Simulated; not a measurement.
Reactions of C$_{6}$H$_{14}$S, SMILES `CC(C)C(C)(C)S`.

Program: an electronic-structure code. Geometries: PBE0-D4/def2-TZVP. ΔE: electronic, gas phase. CBS: MP2 limit from def2 TZ/QZ plus the TZ coupled-cluster correction, frozen cores. This one scheme is used for every species, atoms too. For atomizations the MP2-based limit and the directly extrapolated one differ by several kJ/mol either way, and by 10 to 25 for some Ge, Se and Sn compounds, so smaller differences from it don't rank the levels. DFT in def2-TZVPP. No spin–orbit coupling; open shells (•) take unrestricted orbitals. Spin–orbit coupling would lower the free atoms: a little for C, S. def2 core potentials past Kr. Bonds to In, Se are less sure, by a few kJ/mol each and by 10 to 20 or more in all where they break to atoms, as the def2 sets lack core-valence functions. Scalar relativity is left out up to krypton. Each species was taken in one conformer, which may not be the lowest.

| reaction | CCSD(T)/CBS(def2) (kJ/mol) |
| --- | --- |
| `CC(C)C(C)(C)S` → 6 C• + 14 H• + S• | 8163 |
| `CC(C)C(C)(C)S` + H₂O → `CC(C)C(C)(C)O` + H₂S | ? |
| `CC(C)C(C)(C)S` + `BCCO` → `BCCOC` + `CCC(C)(C)S` | ? |
| `CC(C)C(C)(C)S` → `CCCSCCC` | 15 |
| `CC(C)C(C)(C)S` + CH₃OH → `COC(C)C` + `CC(C)S` | ? |
| `CC(C)C(C)(C)S` + `[SiH3]C[SeH]` → `C[Se]C[SiH3]` + `CC(C)C(C)S` | 5 |
| `CC(C)C(C)(C)S` + `C[NH][InH][F]` → `C[N](C)[InH][F]` + `CC(C)C(C)S` | 32 |
| `CC(C)C(C)(C)S` + `NCN` → `CNCN` + `CCC(C)(C)S` | 27 |
| `CC(C)C(C)(C)S` → `[CH2]` (triplet) + `CCC(C)(C)S` | 434 |

Task: Fill in the missing values. (An estimate is asked.)

Result: the program gave: `CC(C)C(C)(C)S` + H₂O → `CC(C)C(C)(C)O` + H₂S: +23.1 kJ/mol; `CC(C)C(C)(C)S` + `BCCO` → `BCCOC` + `CCC(C)(C)S`: +36.4 kJ/mol; `CC(C)C(C)(C)S` + CH₃OH → `COC(C)C` + `CC(C)S`: +23.2 kJ/mol.

Largest T1 diagnostic: 0.016, for `C[N](C)[InH][F]`.

Wall times of runs on species here (3 to 21 atoms): PBE0-D4/def2-TZVPP single point (19 runs), 0.2 to 11 s each on 2 to 4 threads, plus one NVIDIA H100 GPU for 5 of the runs; PBE0-D4/def2-TZVP vibrational analysis (14 runs), 0.8 s to 3.2 min each on 2 to 4 threads. They ran on various AMD EPYC, Arm Neoverse and Intel Xeon processors (where recorded). Some hosts and some GPUs were shared, so the times are rough. The program was a development build.
